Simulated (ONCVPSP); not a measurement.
# LDA (Perdew-Wang 92) ONCV dataset for Pr (Z = 59), scalar-relativistic all-electron reference.

The input file (ONCVPSP 4.0.1):

```
# ATOM AND REFERENCE CONFIGURATION
# atsym  z   nc   nv     iexc    psfile
  Pr 59.00    9    5  -001012      upf
#
#   n    l    f
    1    0    2.00
    2    0    2.00
    2    1    6.00
    3    0    2.00
    3    1    6.00
    3    2   10.00
    4    0    2.00
    4    1    6.00
    4    2   10.00
    4    3    3.00
    5    0    2.00
    5    1    6.00
    6    0    1.75
    6    1    0.25
#
# PSEUDOPOTENTIAL AND OPTIMIZATION
# lmax
    3
#
#   l,   rc,      ep,       ncon, nbas, qcut
    0    2.50    0.00    5    8    4.60
    1    2.35    0.00    4    7    4.70
    2    1.90    0.12    4    9    4.90
    3    1.60    0.00    4    9   12.80
#
# LOCAL POTENTIAL
# lloc, lpopt,  rc(5),   dvloc0
    4    5    1.15    2.00
#
# VANDERBILT-KLEINMAN-BYLANDER PROJECTORs
# l, nproj, debl
    0    2    3.50
    1    2    2.60
    2    2    1.40
    3    1    3.00
#
# MODEL CORE CHARGE
# icmod, fcfact, rcfact
    2    0.65    1.20
#
# LOG DERIVATIVE ANALYSIS
# epsh1, epsh2, depsh
   -3.00    5.00    0.02
#
# OUTPUT GRID
# rlmax, drl
    6.00    0.01
#
# TEST CONFIGURATIONS
# ncnf
    4
# nvcnf
#   n    l    f
    5
    4    3    3.00
    5    0    2.00
    5    1    6.00
    6    0    2.00
    6    1    0.00
#
    5
    4    3    3.00
    5    0    2.00
    5    1    6.00
    6    0    1.00
    6    1    0.00
#
    5
    4    3    3.00
    5    0    2.00
    5    1    6.00
    6    0    0.00
    6    1    0.00
#
    5
    4    3    3.00
    5    0    2.00
    5    1    6.00
    6    0    0.00
    6    1    2.00
#
```

Command:

```bash
oncvpsp.x < Pr.dat > Pr.out
```

Resulting log (shortened: citation, most of the input echo, consistency checks and plot data are left out):

```
ONCVPSP  (Optimized Norm-Conservinng Vanderbilt PSeudopotential)
scalar-relativistic version 4.0.1

#   n    l    f        energy (Ha)
    1    0    2.00    -1.5352213E+03
    2    0    2.00    -2.4702620E+02
    2    1    6.00    -2.2113895E+02
    3    0    2.00    -5.3282593E+01
    3    1    6.00    -4.5082999E+01
    3    2   10.00    -3.3542898E+01
    4    0    2.00    -1.0583180E+01
    4    1    6.00    -7.9023027E+00
    4    2   10.00    -4.0679827E+00
    4    3    3.00    -6.3555131E-02
    5    0    2.00    -1.4495442E+00
    5    1    6.00    -8.0275422E-01
    6    0    1.75    -1.3854270E-01
    6    1    0.25    -5.2975657E-02

Reference configufation results
  iterations    31
  all-electron total energy (Ha)   -9.23058393D+03

Begin loop to  construct optimized pseudo wave functions
and semi-local pseudopoentials for all angular momenta

Calculating optimized projector #   1

 for l=   0

    Fraction of norm inside rc  0.960411
    Optimizing pswf for qcut=   4.61 a_B^-1,  ecut=  10.62 Ha
    Residual kinetic energy error=  1.35D-04 Ha

    Energy error per electron        Cutoff
         Ha          eV             Ha
         0.01000     0.27211        6.47
         0.00100     0.02721        8.78
         0.00010     0.00272       12.31
         0.00001     0.00027       25.97

Calculating optimized projector #   2

 for l=   0

    Fraction of norm inside rc  0.073052
    Optimizing pswf for qcut=   4.61 a_B^-1,  ecut=  10.62 Ha
    Residual kinetic energy error=  6.53D-05 Ha

    Energy error per electron        Cutoff
         Ha          eV             Ha
         0.01000     0.27211        4.08
         0.00100     0.02721        7.97
         0.00010     0.00272       10.17
         0.00001     0.00027       21.09

Calculating optimized projector #   1

 for l=   1

    Fraction of norm inside rc  0.840496
    Optimizing pswf for qcut=   4.70 a_B^-1,  ecut=  11.03 Ha
    Residual kinetic energy error=  3.86D-05 Ha

    Energy error per electron        Cutoff
         Ha          eV             Ha
         0.01000     0.27211        3.84
         0.00100     0.02721        5.50
         0.00010     0.00272        9.74
         0.00001     0.00027       22.84

Calculating optimized projector #   2

 for l=   1

    Fraction of norm inside rc  0.029175
    Optimizing pswf for qcut=   4.70 a_B^-1,  ecut=  11.03 Ha
    Residual kinetic energy error=  1.08D-05 Ha

    Energy error per electron        Cutoff
         Ha          eV             Ha
         0.01000     0.27211        2.55
         0.00100     0.02721        4.01
         0.00010     0.00272        7.21
         0.00001     0.00027       11.32

WARNING wellstate: moderately localized bound state found for n= 5 l=  2
WARNING scattering state with energy  0.05000000
WARNING will be used for the first projector

   Wellstate for l =  2  n =  5
     eigenvalue =   0.0500
     asymptotic potential =   0.5500
     half-point radius =  3.0455

   Wellstate for l =  2  n =  6
     eigenvalue =   1.4500
     asymptotic potential =   1.9500
     half-point radius =  3.2767

Calculating optimized projector #   1

 for l=   2

    Fraction of norm inside rc  0.341090
    Optimizing pswf for qcut=   4.90 a_B^-1,  ecut=  12.02 Ha
    Residual kinetic energy error=  1.50D-05 Ha

    Energy error per electron        Cutoff
         Ha          eV             Ha
         0.01000     0.27211        4.86
         0.00100     0.02721        6.60
         0.00010     0.00272        8.32
         0.00001     0.00027       14.63

Calculating optimized projector #   2

 for l=   2

    Fraction of norm inside rc  0.237470
    Optimizing pswf for qcut=   4.90 a_B^-1,  ecut=  12.02 Ha
    Residual kinetic energy error=  8.80D-04 Ha

    Energy error per electron        Cutoff
         Ha          eV             Ha
         0.01000     0.27211        6.14
         0.00100     0.02721        9.50
         0.00010     0.00272       97.06
         0.00001     0.00027      111.66

Calculating optimized projector #   1

 for l=   3

    Fraction of norm inside rc  0.790517
    Optimizing pswf for qcut=  12.79 a_B^-1,  ecut=  81.76 Ha
    Residual kinetic energy error=  5.53D-05 Ha

    Energy error per electron        Cutoff
         Ha          eV             Ha
         0.01000     0.27211       50.61
         0.00100     0.02721       59.08
         0.00010     0.00272       69.17

Construct Vanderbilt / Kleinmman-Bylander projectors

B matrix Hermiticity error, ll=   0
   1   2    8.8405E-05

  Orthonormal projector coefficients  1.0533E+01  1.1244E+00

B matrix Hermiticity error, ll=   1
   1   2    3.0867E-05

  Orthonormal projector coefficients  7.2282E+00  7.3626E-01

B matrix Hermiticity error, ll=   2
   1   2    1.4107E-04

  Orthonormal projector coefficients  5.1839E+00  1.1041E+00

Model core correction analysis
  based on d2Exc/dn_idn_j

d2excae - all-electron derivatives

   -1.594773D-02   -1.310824D-02   -1.074214D-02   -2.299334D-03
   -1.093386D-03
   -1.310797D-02   -2.297823D-02   -2.041052D-02   -1.915947D-03
   -8.972198D-04
   -1.074188D-02   -2.041051D-02   -2.060119D-02   -3.409537D-03
   -1.251862D-03
   -2.298650D-03   -1.915851D-03   -3.408973D-03   -2.301540D-02
   -1.883239D-02
   -1.092726D-03   -8.972371D-04   -1.251797D-03   -1.880739D-02
   -2.606187D-02

d2excps - pseudofunction derivatives with no core correction

   -4.821298D-02   -2.731869D-02   -1.888248D-02   -3.566090D-03
   -1.610890D-03
   -2.732050D-02   -2.765372D-02   -2.339017D-02   -2.339717D-03
   -1.078719D-03
   -1.888345D-02   -2.339028D-02   -2.274825D-02   -3.658575D-03
   -1.378363D-03
   -3.565668D-03   -2.339665D-03   -3.658021D-03   -2.305540D-02
   -1.884769D-02
   -1.610305D-03   -1.078752D-03   -1.378305D-03   -1.882272D-02
   -2.606587D-02

rms 2nd derivative error    8.064951E-03

amplitude prefactor, scale prefactor
   18.4966    1.0893

d2excps - pseudofunction derivatives with core correction

   -2.224341D-02   -1.638387D-02   -1.300565D-02   -2.555596D-03
   -1.226916D-03
   -1.638371D-02   -2.126841D-02   -1.970217D-02   -1.800524D-03
   -8.525741D-04
   -1.300544D-02   -1.970210D-02   -2.039250D-02   -3.366772D-03
   -1.238010D-03
   -2.554919D-03   -1.800418D-03   -3.366207D-03   -2.300716D-02
   -1.882914D-02
   -1.226239D-03   -8.525863D-04   -1.237944D-03   -1.880417D-02
   -2.605732D-02

rms 2nd derivative error    1.737992E-03

Pseudoatom total energy  -47.777564

Diagnostic tests using Vanderbilt-Kleinman-Bylander pseudopotentials
  1 or more projectors used as specified by nproj input data

   l    rcore       rmatch      e in        delta e   norm test  slope test

   0   2.5087962   2.5849687  -1.4495442   0.0000016   1.0001439   1.0001381
   0   2.5087962   2.5849687  -0.1385427   0.0000009   1.0000178   1.0000140

   1   2.3631189   2.4348684  -0.8027542  -0.0000012   1.0000744   1.0000800
   1   2.3631189   2.4348684  -0.0529757   0.0000007   1.0000263   1.0000247

   2   1.9052777   1.9631260   0.0500000   0.0000080   1.0001212   1.0001212
   2   1.9052777   1.9631260   1.4500000   0.0000062   1.0002403   1.0002403

   3   1.6018315   1.6504666  -0.0635551   0.0000036   1.0000176   1.0000017

 Testing for bound ghosts
   n   l    E NL Schr. Eq   E Basis Diag.   E Cutoff

       0                       -2.199188     42.06  WARNING - GHOST(-)
   1   0       -1.449543       -1.449537     42.06
   2   0       -0.138542       -0.120437     42.06

   2   1       -0.802755       -0.802743     39.99
   3   1       -0.052975        0.020289     39.99

   3   2       -0.087915       -0.059947    121.66

   4   3       -0.063552       -0.060273    151.52

 Testing for highly-localized positive-energy ghosts
       l    <radius>/rc     E Basis Diag.   E Cutoff

       1        0.644687        2.737966     39.99  WARNING - GHOST(+)

Test configuration 0

   n   l     f        eae           eps        diff
   1   0  2.0000-1535.22125233
   2   0  2.0000 -247.02620395
   2   1  6.0000 -221.13895335
   3   0  2.0000  -53.28259250
   3   1  6.0000  -45.08299914
   3   2 10.0000  -33.54289784
   4   0  2.0000  -10.58318021
   4   1  6.0000   -7.90230275
   4   2 10.0000   -4.06798274
   4   3  3.0000   -0.06355513   -0.06355158    3.55D-06
   5   0  2.0000   -1.44954422   -1.44954263    1.58D-06
   5   1  6.0000   -0.80275422   -0.80275538   -1.16D-06
   6   0  1.7500   -0.13854270   -0.13854181    8.90D-07
   6   1  0.2500   -0.05297566   -0.05297496    6.94D-07

    Total energies and differences
      AE_ref= -9.23058393D+03  AE_tst= -9.23058393D+03  dif=  0.00D+00
      PS_ref= -4.77775640D+01  PS_tst= -4.77775640D+01  dif=  2.49D-13
      PSP excitation error= -2.49D-13

Test configuration 1

   n   l     f        eae           eps        diff
   1   0  2.0000-1535.21030402
   2   0  2.0000 -247.01536179
   2   1  6.0000 -221.12810090
   3   0  2.0000  -53.27192333
   3   1  6.0000  -45.07232702
   3   2 10.0000  -33.53220648
   4   0  2.0000  -10.57241240
   4   1  6.0000   -7.89150500
   4   2 10.0000   -4.05713038
   4   3  3.0000   -0.05266951   -0.05258676    8.28D-05
   5   0  2.0000   -1.43821052   -1.43825808   -4.76D-05
   5   1  6.0000   -0.79153853   -0.79158283   -4.43D-05
   6   0  2.0000   -0.13195483   -0.13196132   -6.49D-06

    Total energies and differences
      AE_ref= -9.23058393D+03  AE_tst= -9.23060527D+03  dif= -2.13D-02
      PS_ref= -4.77775640D+01  PS_tst= -4.77988249D+01  dif= -2.13D-02
      PSP excitation error= -7.72D-05

Test configuration 2

   n   l     f        eae           eps        diff
   1   0  2.0000-1535.42708737
   2   0  2.0000 -247.23105608
   2   1  6.0000 -221.34394281
   3   0  2.0000  -53.48614099
   3   1  6.0000  -45.28657699
   3   2 10.0000  -33.74659816
   4   0  2.0000  -10.78717038
   4   1  6.0000   -8.10647092
   4   2 10.0000   -4.27246461
   4   3  3.0000   -0.26807885   -0.26842390   -3.45D-04
   5   0  2.0000   -1.65643752   -1.65623651    2.01D-04
   5   1  6.0000   -1.00901646   -1.00891063    1.06D-04
   6   0  1.0000   -0.30609210   -0.30605581    3.63D-05

    Total energies and differences
      AE_ref= -9.23058393D+03  AE_tst= -9.23038767D+03  dif=  1.96D-01
      PS_ref= -4.77775640D+01  PS_tst= -4.75815793D+01  dif=  1.96D-01
      PSP excitation error=  2.76D-04

Test configuration 3

   n   l     f        eae           eps        diff
   1   0  2.0000-1535.68130378
   2   0  2.0000 -247.48362137
   2   1  6.0000 -221.59669131
   3   0  2.0000  -53.73669913
   3   1  6.0000  -45.53717460
   3   2 10.0000  -33.99738764
   4   0  2.0000  -11.03823393
   4   1  6.0000   -8.35777021
   4   2 10.0000   -4.52416598
   4   3  3.0000   -0.51889856   -0.52007389   -1.18D-03
   5   0  2.0000   -1.91043441   -1.91007794    3.56D-04
   5   1  6.0000   -1.26068732   -1.26044732    2.40D-04

    Total energies and differences
      AE_ref= -9.23058393D+03  AE_tst= -9.22998994D+03  dif=  5.94D-01
      PS_ref= -4.77775640D+01  PS_tst= -4.71838002D+01  dif=  5.94D-01
      PSP excitation error=  2.31D-04

Test configuration 4

   n   l     f        eae           eps        diff
   1   0  2.0000-1535.29237160
   2   0  2.0000 -247.09663440
   2   1  6.0000 -221.20942321
   3   0  2.0000  -53.35195535
   3   1  6.0000  -45.15237635
   3   2 10.0000  -33.61239903
   4   0  2.0000  -10.65316558
   4   1  6.0000   -7.97247114
   4   2 10.0000   -4.13848301
   4   3  3.0000   -0.13398992   -0.13469716   -7.07D-04
   5   0  2.0000   -1.52276269   -1.52253570    2.27D-04
   5   1  6.0000   -0.87476353   -0.87452084    2.43D-04
   6   1  2.0000   -0.08291416   -0.08289806    1.61D-05

    Total energies and differences
      AE_ref= -9.23058393D+03  AE_tst= -9.23042603D+03  dif=  1.58D-01
      PS_ref= -4.77775640D+01  PS_tst= -4.76199100D+01  dif=  1.58D-01
      PSP excitation error=  2.52D-04
```

Note: ghosts flagged at negative energy: s at -59.8 eV; GHOST(+) flagged for p at 74.5 eV. A true bound ghost makes a file unfit for plane-wave use.

The run took about 5 s on one core of a shared server CPU.
